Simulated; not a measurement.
Ne2+, configuration [He] 2s1.5 2p4.5 (fractional occupations, a model configuration). All-electron calculation, Dirac Kohn-Sham, LDA (Slater exchange, Perdew-Zunger correlation), spin-unpolarised, spherical densities, point nucleus; open shells fill j = l - 1/2 first. Program: a radial shooting solver on a logarithmic mesh with Libxc functionals.

Unscreened Slater integrals over Kohn-Sham orbitals (eV). Large and small components are both included.

| integral | value |
|---|---|
| F0(2p3/2,2p3/2) | 30.796 |
| F2(2p3/2,2p3/2) | 14.026 |
| F0(2p3/2,2p1/2) | 30.828 |
| G2(2p3/2,2p1/2) | 14.031 |
| F0(2p3/2,2s1/2) | 30.041 |
| G1(2p3/2,2s1/2) | 18.108 |
| F0(2p3/2,1s1/2) | 43.772 |
| G1(2p3/2,1s1/2) | 5.4055 |
| F0(2p1/2,2p1/2) | 30.860 |
| F0(2p1/2,2s1/2) | 30.068 |
| G1(2p1/2,2s1/2) | 18.111 |
| F0(2p1/2,1s1/2) | 43.874 |
| G1(2p1/2,1s1/2) | 5.4272 |
| F0(2s1/2,2s1/2) | 29.615 |
| F0(2s1/2,1s1/2) | 41.982 |
| G0(2s1/2,1s1/2) | 3.2640 |
| F0(1s1/2,1s1/2) | 161.67 |

Cost: the run behind this took 0.06 s of wall time on one thread of Arm Neoverse N1. The host was shared with other jobs.
